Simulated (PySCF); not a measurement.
C6HF5.
Bonds: F1–C2, C2–C3 (aromatic), C3–C4 (aromatic), C4–F5, C4–C6 (aromatic), C6–F7, C6–C8 (aromatic), C8–F9, C8–C10 (aromatic), C10–F11, C2–C10 (aromatic). Hydrogens: H12 on C3.

The closed-shell ground state was solved at several levels (PySCF, density fitting, gas phase, non-relativistic). Isolated species at its PBE0-D3(BJ)/def2-SVP geometry, gas phase.

```csv
level,basis functions,HOMO (eV),LUMO (eV),gap (eV),dipole (D)
CAM-B3LYP/def2-SVPD,243,-9.05,-0.13,8.92,1.47
mPW1PW91/pcSseg-2,410,-7.67,-1.07,6.60,1.34
PBE0/pcSseg-1,192,-7.69,-1.07,6.62,1.33
```

Q: Estimate the row for B3LYP/pcJ-1, a basis of 307 functions; the other rows only guide the guess.

A: HOMO -7.47 eV, LUMO -1.27 eV, gap 6.20 eV, dipole 1.35 D.

Q: Over all these levels, which gives the widest orbital gap and which the narrowest?

A: CAM-B3LYP/def2-SVPD (range-separated hybrid) has the widest, 8.92 eV, and B3LYP/pcJ-1 (global hybrid, 20 % exact exchange) the narrowest, 6.20 eV. Functional and basis both differ between the two, so the spread mixes both effects.

Q: How far do the dipole and the HOMO energy spread over the levels?

A: The dipole runs from 1.33 to 1.47 D (mean 1.37 D) and the HOMO from -9.05 to -7.47 eV.

Wall-clock times with 12 atoms in the input: PBE0/pcSseg-1 NMR shielding, 15 s; TDDFT CAM-B3LYP/def2-SVPD, 31 s; B3LYP/pcJ-1 indirect spin-spin coupling, 41 s; mPW1PW91/pcSseg-2 NMR shielding, 43 s. They ran on 2 threads of AMD EPYC 7R13. The times give a sense of scale, and aren't a controlled comparison. The hosts were shared with other jobs.
